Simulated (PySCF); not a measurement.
## From KT2/pcSseg-1 to WP04/pcSseg-1: the HOMO–LUMO gap of 7 molecules

All runs: PySCF with density fitting, gas phase, non-relativistic, closed shells, each molecule at its own PBE0-D3(BJ)/def2-SVP geometry. Shieldings use GIAOs. KT2: no exact exchange; WP04: 12 % exact exchange.

HOMO–LUMO gap (eV):

| molecule | KT2/pcSseg-1 | WP04/pcSseg-1 |
| --- | --- | --- |
| C[Si@@H]1OC[C@@H]1F | 5.66 | 7.54 |
| C[C@@H]1O[SiH2][C@@H]1F | 5.29 | 7.17 |
| O=C([SiH3])CCF | 3.25 | 4.59 |
| O=C1C=CC[SiH2]1 | 2.61 | 3.85 |
| O[SiH2][SiH2]B(O)O | 5.08 | 6.44 |
| C[Si@@H]1OC[C@H]1F | 5.59 | 7.52 |
| O=C[C@@H](F)C[SiH3] | 4.01 | ? |

Q: What should WP04/pcSseg-1 give for `O=C[C@@H](F)C[SiH3]`?

A: The functional change moves the other 6 molecules by +1.60 eV on average (standard deviation 0.32), which puts `O=C[C@@H](F)C[SiH3]` at 4.01 + 1.60 = 5.61 eV. A straight line through the pairs, y = 1.206x + 0.66, gives 5.50 eV. The run gave 5.45 eV: the mean change misses by 0.16, the line by 0.05 eV.

Q: Which of the two rules would one have trusted beforehand?

A: Leaving out each listed molecule in turn and predicting it from the rest, the mean change misses by 0.350 eV on average and the line by 0.160; so the fitted line, and for `O=C[C@@H](F)C[SiH3]` it was the closer one.

Q: Is the change the same for all, and does it alter the order of the molecules?

A: Among the 6 molecules with both values given it runs from +1.24 eV for `O=C1C=CC[SiH2]1` to +1.93 eV for `C[Si@@H]1OC[C@H]1F`; `O=C[C@@H](F)C[SiH3]` moves by +1.44 eV, inside this range. The change is of one sign for all of them. No pair among the 6 changes order.

Neither level serves as a reference here, and other classes of molecule may behave otherwise.

Wall time of the runs with 12 to 13 atoms in the input: WP04/pcSseg-1 NMR shielding (7 runs), 10 to 23 s each; KT2/pcSseg-1 NMR shielding (7 runs), 17 to 29 s each. They ran on one thread of Arm Neoverse N1 or Arm Neoverse V1. The times give a sense of scale, and aren't a controlled comparison. The hosts were shared, so the times are rough.
